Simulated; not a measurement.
`CO[SiH2]C` + `BO` → `BO[SiH2]C` + CH₃OH  (ligand exchange at the Si–O bond)

Gas-phase electronic energies from the program, PBE0-D4/def2-TZVP geometries. CBS: MP2 limit from def2 TZ/QZ plus the TZ coupled-cluster correction, frozen cores. This one scheme is used for every species. Functionals use def2-TZVPP. Each species was taken in one conformer, which may not be the lowest.

`CO[SiH2]C`:

Z-matrix (Å, degrees):
```
C
O 1 1.406
H 1 1.092 2 108.4
H 1 1.097 2 111.7 3 -119.3
H 1 1.096 2 111.6 3 119.1
Si 2 1.646 1 122.9 3 170.6
C 6 1.864 2 112.5 1 66.4
H 6 1.493 2 109.3 1 -54.7
H 6 1.483 2 105.4 1 -172.6
H 7 1.093 6 111.6 2 -62.6
H 7 1.093 6 111.1 2 58.5
H 7 1.094 6 110.0 2 178.1
```

`BO`:

```xyz
5

B     0.025   -0.418    0.044
O     0.431    0.809   -0.339
H     0.753   -1.331   -0.213
H    -1.021   -0.567    0.617
H    -0.189    1.507   -0.109
```

`BO[SiH2]C`:

```xyz
11

B    -1.970   -0.541    0.966
O    -0.798   -0.810    0.365
Si    0.089    0.003   -0.784
C     1.757    0.405   -0.077
H    -2.579    0.460    0.685
H    -2.380   -1.320    1.781
H     0.209   -0.903   -1.954
H    -0.645    1.234   -1.181
H     2.377    0.902   -0.828
H     1.667    1.072    0.783
H     2.272   -0.503    0.243
```

CH₃OH:

Cartesian coordinates in Å:
```
C -0.084 0.342 -0.052
O 0.459 -0.921 -0.360
H 0.114 0.992 -0.904
H 0.381 0.792 0.834
H -1.169 0.304 0.103
H 0.299 -1.511 0.379
```

| level | ΔE (kcal/mol) | difference from CCSD(T)/CBS |
| --- | --- | --- |
| r2SCAN-D4 | 1.3 | 0.6 |
| B97M-V | 1.0 | 0.3 |
| ωB97M-V | 1.2 | 0.5 |
| B2PLYP | 0.9 | 0.2 |
| BLYP | 0.9 | 0.2 |
| RPA@PBE/def2-TZVPP | 1.2 | 0.5 |
| HF/def2-SVP | 0.3 | -0.4 |
| CCSD/def2-SVP | 2.0 | 1.3 |
| CCSD(T)/def2-SVP | 2.2 | 1.5 |
| SCS-MP2/def2-QZVPP | 0.7 | 0.0 |
| CCSD(T)/CBS | 0.7 | 0 |

Largest T1 diagnostic among the species: 0.014.

At CCSD(T), def2-SVP lies +1.5 kcal/mol from the extrapolated value and def2-TZVPP +0.4 kcal/mol. Leaving LDA and LC-ωPBE aside and taking each functional with its dispersion term where it has one, the values, not all of them listed here, spread over 1.2 kcal/mol, from BHLYP-D4 to revPBE-D4. LDA lies +0.7 kcal/mol from PBE without D4.

CCSD(T)/CBS has its own doubt, a few kJ/mol and more with outer-core shells, so smaller differences from it don't rank the levels.

Wall-clock times of runs on species here (5 to 12 atoms): revPBE-D4/def2-TZVPP single point (4 runs), 0.55 to 1.7 s each on 2 to 4 threads; LC-wPBE/def2-TZVPP single point, 1.3 s on 2 threads; PBE-D4/def2-TZVPP single point (4 runs), 0.75 to 2 s each on 2 to 4 threads; wB97M-V/def2-TZVPP single point (4 runs), 2.7 to 9 s each on 2 to 4 threads; MP2/def2-QZVPP single point (2 runs), 8.5 to 18 s each on 2 to 4 threads; CCSD(T)/def2-QZVPP single point (2 runs), 37 to 87 s each on 2 threads. They ran on AMD EPYC 9R45 or Arm Neoverse V2 (where recorded). Some hosts were shared with other jobs. The program was a development build.
